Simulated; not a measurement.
The geometry has D2d symmetry (within 0.05 Å) and had no frequency check at the DFT level, so a distortion to lower symmetry isn't ruled out.

Cartesian coordinates (Å):
```xyz
65

Ge     0.0000     0.0000     0.0000
Ge    -1.4103    -1.4103     1.4376
Ge    -1.4103     1.4103    -1.4376
Ge     1.4103    -1.4103    -1.4376
Ge     1.4103     1.4103     1.4376
Ge    -2.7952    -2.7952    -0.0477
Ge    -2.8454    -0.0033    -2.8486
Ge    -2.8454     0.0034     2.8486
Ge    -2.7952     2.7952     0.0477
Ge    -0.0034    -2.8454    -2.8486
Ge     0.0033    -2.8454     2.8486
Ge     0.0034     2.8454    -2.8486
Ge    -0.0033     2.8454     2.8486
Ge     2.7952    -2.7952     0.0477
Ge     2.8453     0.0033    -2.8486
Ge     2.8454    -0.0034     2.8486
Ge     2.7952     2.7952    -0.0477
Ge    -4.2732    -1.5077    -1.5295
Ge    -4.2732     1.5078     1.5295
Ge    -1.5078    -4.2732    -1.5295
Ge    -1.5244    -1.5244    -4.2526
Ge    -1.5243     1.5244     4.2526
Ge    -1.5077     4.2732     1.5295
Ge     1.5077    -4.2732     1.5295
Ge     1.5244    -1.5244     4.2526
Ge     1.5244     1.5243    -4.2526
Ge     1.5078     4.2732    -1.5295
Ge     4.2732    -1.5078     1.5295
Ge     4.2732     1.5077    -1.5295
H     -3.7288     0.9188    -3.7437
H     -3.7288    -0.9188     3.7437
H      0.9188    -3.7288    -3.7437
H     -0.9188    -3.7288     3.7437
H     -0.9188     3.7288    -3.7437
H      0.9189     3.7288     3.7437
H      3.7288    -0.9188    -3.7437
H      3.7288     0.9188     3.7437
H     -4.9422    -2.5192    -2.5072
H     -5.3851    -0.7654    -0.7446
H     -5.3851     0.7655     0.7446
H     -4.9422     2.5192     2.5073
H     -2.5192    -4.9422    -2.5072
H     -0.7655    -5.3851    -0.7446
H     -2.5194    -2.5194    -4.9243
H     -0.7675    -0.7675    -5.3769
H     -2.5193     2.5194     4.9243
H     -0.7674     0.7675     5.3769
H     -2.5192     4.9422     2.5073
H     -0.7654     5.3851     0.7446
H      0.7654    -5.3851     0.7446
H      2.5192    -4.9422     2.5073
H      0.7675    -0.7675     5.3769
H      2.5194    -2.5194     4.9243
H      0.7674     0.7674    -5.3769
H      2.5194     2.5193    -4.9243
H      0.7655     5.3851    -0.7446
H      2.5192     4.9422    -2.5073
H      4.9422    -2.5192     2.5072
H      5.3851    -0.7655     0.7446
H      5.3851     0.7654    -0.7447
H      4.9422     2.5192    -2.5073
Cl    -4.0387    -4.0386     1.3069
Cl     4.0387     4.0386     1.3069
Cl    -4.0386     4.0387    -1.3069
Cl     4.0386    -4.0387    -1.3069
```
Charge 0, multiplicity 1.

Question: Estimate the vertical ionisation energy (Delta-SCF), total energy, LUMO, HOMO, vertical electron affinity (Delta-SCF), HOMO–LUMO gap and dipole moment that PBE-D3(BJ)/def2-SVP returns for this input.

Answer: 
```json
{
  "vertical ionisation energy (Delta-SCF)": "7.32 eV",
  "total_energy": "-62076.2233 Ha",
  "LUMO": "-2.72 eV",
  "HOMO": "-6.05 eV",
  "vertical electron affinity (Delta-SCF)": "1.47 eV",
  "HOMO–LUMO gap": "3.33 eV",
  "dipole_moment": "0.00 D"
}
```
